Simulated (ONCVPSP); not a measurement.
# actinium (Ac): ONCV pseudisation with PBEsol, scalar-relativistic reference atom.

```json
{"Element": "actinium", "Generator": "ONCVPSP 4.0.1", "Type": "optimised norm-conserving Vanderbilt (ONCV)", "Functional": "PBEsol", "Relativity": "scalar-relativistic", "Frozen core": "[Xe] 4f14 5d10", "Valence charge": "11", "Reference configuration": "6s2 6p6 6d1 7s2", "Partial waves": "6s+7s: rc 2.95 bohr, ncon 5, nbas 10, qcut 3.6 1/bohr, 2 projectors; 6p: rc 3.10 bohr, ncon 5, nbas 8, qcut 5.4 1/bohr, 1 projector; 6d: rc 3.10 bohr, ncon 4, nbas 8, qcut 2.8 1/bohr, 2 projectors, debl 1.3 Ha; f scattering state at 0.03 Ha: rc 3.40 bohr, ncon 3, nbas 8, qcut 3.1 1/bohr, 2 projectors, debl 1 Ha", "Local potential": "polynomial inside 2.45 bohr (lpopt 5, dvloc0 3 Ha)", "Core correction": "none"}
```

In the f channel the program set the typed energies aside and used 0.000, 1.000 Ha.

Poles of the logarithmic derivatives, all-electron (AE) and pseudo (PS). Narrow ghost or core levels that the grid stepped over were put in at their known energies. s: poles at -1.4, 1.6 (AE) and -1.4, 1.5, 4.2 (PS) Ha. p: poles at -0.6, 2.0 (AE) and -0.6, 1.9, 5.0 (PS) Ha. d: poles at -2.9, 0.5, 3.3 (AE) and 0.5, 3.2 (PS) Ha. f: poles at 0.1, 1.6, 4.1 (AE) and 0.1, 1.6 (PS) Ha. Test radii: s 2.99, p 3.15, d 3.15, f 3.45 bohr.

* Cutoffs needed: 8.5 Ha and 11 Ha (the cutoffs (Ha) at which the residual kinetic energy of the hardest occupied pseudo-wave falls to 1 and 0.1 mHa per electron) The cutoffs count occupied waves only; projector 2 of the f channel, the hardest unoccupied one, needs 39 Ha at the loose tolerance.
* Ghost test: no bound ghost flagged; no localised positive-energy state flagged
* Configuration tests: 1 of 4 tests not solved or not reliable

The ONCVPSP run behind this needed 4.1 s (wall time) on one thread (processor not recorded).
